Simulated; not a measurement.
System: fluoronium with 2 HF, H$_{4}$F$_{3}$, net charge 1, singlet state. It need not be the lowest isomer of its formula. SMILES: F.F.[FH2+]
Coordinates optimised at B3LYP-D3(BJ)/def2-TZVP:
```xyz
7

F      0.5322     0.6156    -0.0701
H      0.0962     0.1787    -0.9095
H      0.2627     0.2365     0.8623
F     -0.0975    -0.2629     2.0085
H      0.2364     0.0585     2.8277
F     -0.4681    -0.3914    -1.9340
H     -0.2944    -0.1256    -2.8201
```
Charge +1, spin multiplicity 1.

**Question.** Give the harmonic wavenumbers at B3LYP-D3(BJ)/def2-TZVP (finite differences of forces, unscaled).

**Answer.** 73, 81, 114, 398, 434, 503, 591, 860, 882, 1080, 1483, 1990, 2490, 3840, 3843 cm⁻¹. Zero-point energy 26.7 kcal/mol.

**Question.** From these and the geometry, give the ideal-gas thermochemistry at 298.15 K and 1 atm (rigid rotor, harmonic oscillator).

**Answer.** Point group C2v, rotational symmetry number 2. Rotational constants 25.29, 3.027, 2.703 GHz. S(trans) 38.25, S(rot) 23.48, S(vib) 14.48, S(elec, spin only) 0.00, S 76.2 cal/(mol K). H(298) - H(0) 4.50 kcal/mol; G - E(el) 8.5 kcal/mol.
